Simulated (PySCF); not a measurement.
C3H10Ge2Se.
InChI=1S/C3H10Ge2Se/c1-2-3-5-6-4/h2H,1,3,5H2,4H3

Level of theory: PySCF 2.14.0, density-fitted response routines, TDDFT CAM-B3LYP/def2-SVPD, vertical, gas phase, core orbitals frozen in the response. Geometry: PBE0-D3(BJ)/def2-SVP, one conformer, isolated molecule. Relativistic effects, spin–orbit coupling among them, are left out although an element past zinc is present. Torsions of this conformer, `[CH2:1]=[CH:2][CH2:3][GeH2:4][Se:5][GeH3:6]`: C1–C2–C3–Ge4 100°, C2–C3–Ge4–Se5 176°, C3–Ge4–Se5–Ge6 -76°.

Computed states:

```
state  E (eV)       f
   S1    5.01  0.0037
   S2    5.21   0.044
   S3    6.10  0.0006
   S4    6.27   0.090
   S5    6.44   0.481
   S6    6.53   0.012
   S7    6.63   0.138
   S8    6.86  0.0067
   S9    6.97  0.0068
  S10    7.10   0.083
```

Each state is given a Gaussian of 0.3 eV full width at half maximum, with ε(max) = 2.175×10⁸ f / Δν̃ (Δν̃ the width in cm⁻¹). The width is an assumption, not a result. The curve ends short of the highest state used, and states not computed would add to its high-energy end.

(1) What does the envelope look like, and where are its maxima?

(2) Coming from long wavelengths, where does ε first pass 100 L mol⁻¹ cm⁻¹?

(3) On this curve, what absorbance would a 10⁻³ mol/L sample give at 266 nm over a 1 cm path?

## Answers

(1) 
λ (nm), ε (L mol⁻¹ cm⁻¹) and a bar:
```
    190.9      49107 ############################
    192.7      51709 ##############################
    194.6      46141 ###########################
    196.5      34936 ####################
    198.4      22906 #############
    200.3      13290 ########
    202.2       6912 ####
    204.1       3226 ##
    206.0       1344 #
    207.9        498 
    209.7        175 
    211.6         52 
    213.5         14 
    215.4          4 
    217.3          3 
    219.2          8 
    221.1         28 
    223.0         84 
    224.9        218 
    226.7        471 
    228.6        924 #
    230.5       1584 #
    232.4       2389 #
    234.3       3192 ##
    236.2       3802 ##
    238.1       4065 ##
    240.0       3931 ##
    241.8       3496 ##
    243.7       2850 ##
    245.6       2160 #
    247.5       1541 #
    249.4       1048 #
    251.3        687 
    253.2        438 
    255.1        272 
    257.0        164 
    258.8         99 
    260.7         56 
    262.6         30 
    264.5         15 
    266.4          8 
    268.3          4 
    270.2          2 
    272.1          1
```

Maxima: 238 nm (5.20 eV), ε about 4100, made up of S2 (97%); 192 nm (6.44 eV), ε about 52000, made up of S5 (83%) (ε in L mol⁻¹ cm⁻¹; maxima over ε = 5, shares over 10%).

(2) At about 259 nm (4.79 eV), 0.21 eV below S1.

(3) 266 nm is 4.661 eV, where ε is about 8.8 L mol⁻¹ cm⁻¹, so A = ε c l ≈ 0.0088 (Beer–Lambert, with the gas-phase spectrum and the assumed width).

All these states lie below the vertical ionisation energy of 8.54 eV (ΔSCF).

Run time: the TDDFT CAM-B3LYP/def2-SVPD run behind this (16 atoms in its input) needed 6.1 min of wall time on one thread (processor not recorded).
